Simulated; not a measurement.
Two structures of C$_{2}$H$_{10}$OSi, closed shell, reached by relaxing down either side of one saddle point (PBE0-D4/def2-TZVP). Energies are electronic, without zero-point energy. Basis: def2-TZVPP and def2-QZVPP; cores frozen in the correlated methods. Extrapolation: Hartree–Fock as exp(−7.88 √X), correlation as X^−2.97. First:

```csv
atom,x (Å),y (Å),z (Å)
Si1,-0.5476,-0.3127,0.2226
H2,0.6059,-1.0288,-0.3912
O3,-1.2928,-1.2588,1.3397
C4,-0.6222,-1.7549,2.4740
H5,-1.5665,0.0033,-0.8034
H6,-0.0325,0.9377,0.8483
H7,1.7276,1.3364,-1.8030
C8,0.9611,1.8196,-2.4088
H9,0.2238,-2.3939,2.1938
H10,-1.3272,-2.3513,3.0555
H11,-0.2495,-0.9421,3.1086
H12,0.3711,1.0617,-2.9237
H13,1.4375,2.4678,-3.1438
H14,0.3114,2.4162,-1.7687
```

Second:

| atom | x (Å) | y (Å) | z (Å) |
| --- | --- | --- | --- |
| Si1 | -0.8153 | 0.8241 | -0.0978 |
| H2 | 2.7097 | -1.9185 | -0.6313 |
| O3 | 0.0306 | -0.4585 | 0.4967 |
| C4 | -0.3580 | -1.1536 | 1.6566 |
| H5 | -2.2155 | 0.4045 | -0.4013 |
| H6 | -0.8869 | 1.9007 | 0.9341 |
| H7 | 2.0990 | -1.5394 | -0.4235 |
| C8 | 0.0635 | 1.4064 | -1.6237 |
| H9 | -0.3629 | -0.4981 | 2.5354 |
| H10 | 0.3579 | -1.9591 | 1.8309 |
| H11 | -1.3557 | -1.5948 | 1.5460 |
| H12 | 0.1060 | 0.6126 | -2.3726 |
| H13 | 1.0854 | 1.7121 | -1.3887 |
| H14 | -0.4577 | 2.2619 | -2.0608 |

Q: Which bonds change from the first to the second?

A: CH₆OSi ([CH3][O][SiH3]) + CH₄ → C₂H₈OSi (CO[SiH2]C) + H₂; bonds formed: Si1–C8, H2–H7; bonds broken: Si1–H2, H7–C8.

Q: Give the saddle point's structure and its height above each. (Judge from chemistry; the value comes from the calculation.)

A: The calculation gives: 302.7 kJ/mol above the first and 284.2 kJ/mol above the second (CCSD(T) at an estimated basis limit (MP2 extrapolated from triple and quadruple zeta, plus CCSD(T) − MP2 in triple zeta)).
| atom | x (Å) | y (Å) | z (Å) |
| --- | --- | --- | --- |
| Si1 | -0.4518 | 0.5001 | 0.0298 |
| H2 | 1.1001 | -0.2493 | 0.1436 |
| O3 | -1.0339 | -0.8367 | 0.8028 |
| C4 | -0.3688 | -1.6162 | 1.7646 |
| H5 | -1.7326 | 0.7880 | -0.6738 |
| H6 | -0.0103 | 1.6332 | 0.8749 |
| H7 | 0.9665 | 0.3016 | -0.7524 |
| C8 | 0.4913 | 1.1226 | -1.8154 |
| H9 | 0.6797 | -1.7895 | 1.4947 |
| H10 | -0.8755 | -2.5806 | 1.8353 |
| H11 | -0.3956 | -1.1335 | 2.7469 |
| H12 | -0.0020 | 0.5269 | -2.5843 |
| H13 | 1.5575 | 1.2029 | -2.0664 |
| H14 | 0.0754 | 2.1306 | -1.8004 |

T1 diagnostic: at most 0.012.

Labels in which every atom is bracketed show which atoms are joined, not bond orders.

For scale, one of the runs: CCSD(T)/def2-TZVPP, 275 basis functions, launched by `dft run in.yaml --threads 8 --pin off --events-out ev --progress --plain --max-ram 19148MiB`. Time: 27 s of wall clock on 8 CPU threads of an Intel Xeon 6975P-C; the host was shared. Peak host memory: 8.3 GiB.
